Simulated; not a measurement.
Ionisation ladder of curium, from Cm to Cm21+. Each ion is in the ground configuration listed by NIST, and IE = E(next ion) - E(this ion). Method: Dirac Kohn-Sham, relativistic LDA (MacDonald-Vosko exchange, VWN5 correlation), spin-unpolarised, spherical densities, finite nucleus; open shells fill j = l - 1/2 first; Fermi nuclear charge, rms radius 5.8153 fm; computed with a radial shooting solver on a logarithmic mesh with Libxc functionals.

Cm: configuration [Rn] 5f7 6d1 7s2; IE, Delta-SCF (eV) 5.781; -e(HOMO) (eV) 2.443; HOMO 6d3/2; IE, NIST (eV) 5.992; kind exp.; error (eV) -0.211
Cm+: configuration [Rn] 5f7 7s2; IE, Delta-SCF (eV) 10.940; -e(HOMO) (eV) 10.699; HOMO 7s1/2; IE, NIST (eV) 12.4; kind semi-emp.; error (eV) -1.460
Cm2+: configuration [Rn] 5f8; IE, Delta-SCF (eV) 22.927; -e(HOMO) (eV) 16.223; HOMO 5f7/2; IE, NIST (eV) 20.1; kind semi-emp.; error (eV) +2.827
Cm3+: configuration [Rn] 5f7; IE, Delta-SCF (eV) 37.463; -e(HOMO) (eV) 29.932; HOMO 5f7/2; IE, NIST (eV) 37.7; kind semi-emp.; error (eV) -0.237
Cm4+: configuration [Rn] 5f6; IE, Delta-SCF (eV) 55.060; -e(HOMO) (eV) 46.756; HOMO 5f5/2; IE, NIST (eV) 51; kind theory; error (eV) +4.060
Cm5+: configuration [Rn] 5f5; IE, Delta-SCF (eV) 72.442; -e(HOMO) (eV) 63.564; HOMO 5f5/2; IE, NIST (eV) 69; kind theory; error (eV) +3.342
Cm6+: configuration [Rn] 5f4; IE, Delta-SCF (eV) 103.16; -e(HOMO) (eV) 81.495; HOMO 5f5/2; IE, NIST (eV) 97; kind theory; error (eV) +6.2
Cm7+: configuration [Hg] 5f5 6p4; IE, Delta-SCF (eV) 108.76; -e(HOMO) (eV) 93.851; HOMO 5f5/2; IE, NIST (eV) 112; kind theory; error (eV) -3.2
Cm8+: configuration [Hg] 5f5 6p3; IE, Delta-SCF (eV) 123.18; -e(HOMO) (eV) 109.75; HOMO 5f5/2; IE, NIST (eV) 128; kind theory; error (eV) -4.8
Cm9+: configuration [Hg] 5f5 6p2; IE, Delta-SCF (eV) 136.29; -e(HOMO) (eV) 126.11; HOMO 5f5/2; IE, NIST (eV) 144; kind theory; error (eV) -7.7
Cm10+: configuration [Hg] 5f4 6p2; IE, Delta-SCF (eV) 157.21; -e(HOMO) (eV) 146.61; HOMO 5f5/2; IE, NIST (eV) 167; kind theory; error (eV) -9.8
Cm11+: configuration [Hg] 5f3 6p2; IE, Delta-SCF (eV) 178.94; -e(HOMO) (eV) 167.94; HOMO 5f5/2; IE, NIST (eV) 190; kind theory; error (eV) -11.1
Cm12+: configuration [Hg] 5f2 6p2; IE, Delta-SCF (eV) 201.44; -e(HOMO) (eV) 190.06; HOMO 5f5/2; IE, NIST (eV) 213; kind theory; error (eV) -11.6
Cm13+: configuration [Hg] 5f1 6p2; IE, Delta-SCF (eV) 231.33; -e(HOMO) (eV) 212.93; HOMO 5f5/2; IE, NIST (eV) 235; kind theory; error (eV) -3.7
Cm14+: configuration [Hg] 5f1 6p1; IE, Delta-SCF (eV) 249.46; -e(HOMO) (eV) 233.01; HOMO 5f5/2; IE, NIST (eV) 253; kind theory; error (eV) -3.5
Cm15+: configuration [Hg] 5f1; IE, Delta-SCF (eV) 265.67; -e(HOMO) (eV) 253.45; HOMO 5f5/2; IE, NIST (eV) 272; kind theory; error (eV) -6.3
Cm16+: configuration [Hg]; IE, Delta-SCF (eV) 316.73; -e(HOMO) (eV) 306.90; HOMO 6s1/2; IE, NIST (eV) 311; kind theory; error (eV) +5.7
Cm17+: configuration [Xe] 4f14 5d10 6s1; IE, Delta-SCF (eV) 336.42; -e(HOMO) (eV) 326.57; HOMO 6s1/2; IE, NIST (eV) 332; kind theory; error (eV) +4.4
Cm18+: configuration [Xe] 4f14 5d10; IE, Delta-SCF (eV) 460.89; -e(HOMO) (eV) 446.31; HOMO 5d5/2; IE, NIST (eV) 460; kind theory; error (eV) +0.9
Cm19+: configuration [Xe] 4f14 5d9; IE, Delta-SCF (eV) 490.34; -e(HOMO) (eV) 475.55; HOMO 5d5/2; IE, NIST (eV) 489; kind theory; error (eV) +1.3
Cm20+: configuration [Xe] 4f14 5d8; IE, Delta-SCF (eV) 520.21; -e(HOMO) (eV) 505.21; HOMO 5d5/2; IE, NIST (eV) 518; kind theory; error (eV) +2.2
Cm21+: configuration [Xe] 4f14 5d7; IE, Delta-SCF (eV) 550.49; -e(HOMO) (eV) 535.29; HOMO 5d5/2; IE, NIST (eV) 550; kind theory; error (eV) +0.5

Reference values: NIST Atomic Spectra Database (exp. = measured, semi-emp. = semi-empirical, theory = theoretical value adopted there). Errors are taken from the NIST values before rounding. The ionisation energy per charge of the ion left behind rises most, in proportion, at Cm2+ ([Rn] 5f8), from 5.470 to 7.642 eV. Against the entries that are not theoretical the mean signed error is -0.5 % and the largest +14.1 %. Spin polarisation and multiplet splitting are left out, so open shells lie too high by an amount that depends on their filling.

Beside tabulated values, note that spin-unpolarised runs miss the spin-polarisation part of the exchange energy of open shells.

Timing: 23 timed runs behind this took 0.16 to 4 s of wall time each (median 0.19 s), on one thread (processor not recorded).
